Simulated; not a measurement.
The multiplicity was assumed; other spin states weren't computed. The geometry has D5h symmetry (within 0.05 Å) and had no frequency check at the DFT level, so a distortion to lower symmetry isn't ruled out.

Species: Fe(P5)2 (charge 0, multiplicity 1).

Level of theory: PBE-D3(BJ)/def2-SVP. No frequencies were computed at this level.

Input:
```yaml
crystal:
  periodic: [false, false, false]
  atoms:
    - { symbol: Fe, position_ang: [-0.000003, -0.000007, -0.000018] }
    - { symbol: P, position_ang: [1.063134, 1.465223, 1.531943] }
    - { symbol: P, position_ang: [-1.065478, 1.46597, 1.529881] }
    - { symbol: P, position_ang: [-1.723357, -0.558454, 1.530494] }
    - { symbol: P, position_ang: [-0.001326, -1.809497, 1.533025] }
    - { symbol: P, position_ang: [1.721321, -0.558983, 1.532743] }
    - { symbol: P, position_ang: [1.068096, 1.461593, -1.532189] }
    - { symbol: P, position_ang: [-1.060412, 1.465836, -1.533159] }
    - { symbol: P, position_ang: [-1.722667, -0.557254, -1.532191] }
    - { symbol: P, position_ang: [-0.002296, -1.810579, -1.531411] }
    - { symbol: P, position_ang: [1.722988, -0.563773, -1.529217] }
basis:
  gaussian: { orbitals: def2-svp }
hamiltonian:
  xc: pbe
  dispersion: d3bj
relax:
  max_steps: 150
  f_tol: 0.02
scf:
  lower_state_search: light
```

Output:

```
Functional definition: PBE
2450 factors; their error is unknown
mean field evaluation 1: about -127148.7832 eV, gradient 1.9e2 eV
mean field evaluation 2: about -126534.1265 eV, gradient 4.7e2 eV
mean field evaluation 4: about -127184.3863 eV, gradient 9.7e1 eV
mean field evaluation 8: about -127199.2236 eV, gradient 1.1e1 eV
mean field evaluation 16: about -127199.3382 eV, gradient 8.8e-2 eV
mean field -127199.33818037 eV, -4674.4894593205 hartree, gradient 1.2e-5 eV, S^2 0.000000; 0 other end points of the search recorded, 0 dependent functions left out
reference -127199.33822388 eV, -4674.4894609196 hartree; 88, 88 occupied and 123, 123 virtual orbitals, 2450 factors
relax step   1: F+E_penalty+E_count = -127200.69491127 eV  Δ(F+E_penalty+E_count) = +0.000e0 eV  max|allowed force component| = 4.828e-1 eV/Å  Δτ_max = 0.0000 Å  (41 SCF iters, accepted)
these checks for a lower state are left out or cut short: starts, cluster_reference, orbital_swaps, neighbouring_geometries, increment
2450 factors; their error is unknown
mean field evaluation 32: about -127199.5911 eV, gradient 1.4e-3 eV
mean field -127199.59113873 eV, -4674.4987553686 hartree, gradient 1.1e-5 eV, S^2 0.000000; 0 other end points of the search recorded, 0 dependent functions left out
reference -127199.59118105 eV, -4674.4987569240 hartree; 88, 88 occupied and 123, 123 virtual orbitals, 2450 factors
relax step   2: F+E_penalty+E_count = -127200.90268358 eV  Δ(F+E_penalty+E_count) = -2.078e-1 eV  max|allowed force component| = 2.760e-1 eV/Å  Δτ_max = 0.0876 Å  (35 SCF iters, accepted)
these checks for a lower state are left out or cut short: starts, cluster_reference, orbital_swaps, neighbouring_geometries, increment
2450 factors; their error is unknown
mean field -127199.54322348 eV, -4674.4969945159 hartree, gradient 2.2e-5 eV, S^2 0.000000; 0 other end points of the search recorded, 0 dependent functions left out
reference -127199.54326622 eV, -4674.4969960865 hartree; 88, 88 occupied and 123, 123 virtual orbitals, 2450 factors
relax step   3: F+E_penalty+E_count = -127200.83910045 eV  Δ(F+E_penalty+E_count) = +6.358e-2 eV  max|allowed force component| = 5.768e-1 eV/Å  Δτ_max = 0.0403 Å  (35 SCF iters, rejected (line search))
these checks for a lower state are left out or cut short: starts, cluster_reference, orbital_swaps, neighbouring_geometries, increment
2450 factors; their error is unknown
mean field -127199.61243306 eV, -4674.4995379210 hartree, gradient 2.1e-5 eV, S^2 0.000000; 0 other end points of the search recorded, 0 dependent functions left out
reference -127199.61247549 eV, -4674.4995394801 hartree; 88, 88 occupied and 123, 123 virtual orbitals, 2450 factors
relax step   4: F+E_penalty+E_count = -127200.91857064 eV  Δ(F+E_penalty+E_count) = -1.589e-2 eV  max|allowed force component| = 7.822e-3 eV/Å  Δτ_max = 0.0117 Å  (32 SCF iters, accepted)
2450 factors; their error is unknown
mean field evaluation 64: about -127199.6124 eV, gradient 9.4e-2 eV
mean field -127199.61243306 eV, -4674.4995379210 hartree, gradient 2.1e-5 eV, S^2 0.000000; 1 other end points of the search recorded, 0 dependent functions left out
reference -127199.61247549 eV, -4674.4995394801 hartree; 88, 88 occupied and 123, 123 virtual orbitals, 2450 factors
Total energy: -127200.91861306 eV, -4674.5475391506 hartree
Atom 0 at    -0.000001     0.000001    -0.000006 Å, force    -0.000002     0.000005    -0.000072 eV/Å
Atom 1 at     1.070877     1.476387     1.617461 Å, force     0.004130     0.006340     0.000008 eV/Å
Atom 2 at    -1.073242     1.476472     1.615841 Å, force    -0.003929     0.005986     0.000130 eV/Å
Atom 3 at    -1.735858    -0.562655     1.616478 Å, force    -0.006670    -0.002518     0.000193 eV/Å
Atom 4 at    -0.001243    -1.822931     1.618510 Å, force    -0.000068    -0.007686    -0.000028 eV/Å
Atom 5 at     1.733442    -0.562761     1.619045 Å, force     0.006535    -0.002126     0.000287 eV/Å
Atom 6 at     1.076167     1.472508    -1.617546 Å, force     0.004222     0.006213     0.000103 eV/Å
Atom 7 at    -1.067940     1.476761    -1.619079 Å, force    -0.003967     0.006102    -0.000155 eV/Å
Atom 8 at    -1.734556    -0.561074    -1.618441 Å, force    -0.006653    -0.002179    -0.000237 eV/Å
Atom 9 at    -0.002399    -1.824703    -1.616558 Å, force    -0.000048    -0.007822     0.000168 eV/Å
Atom 10 at     1.734753    -0.567929    -1.615805 Å, force     0.006452    -0.002316    -0.000397 eV/Å
Dipole moment:     0.000001     0.000005    -0.000003 e Å
```

Cost: about 120 core-seconds (a rough figure).
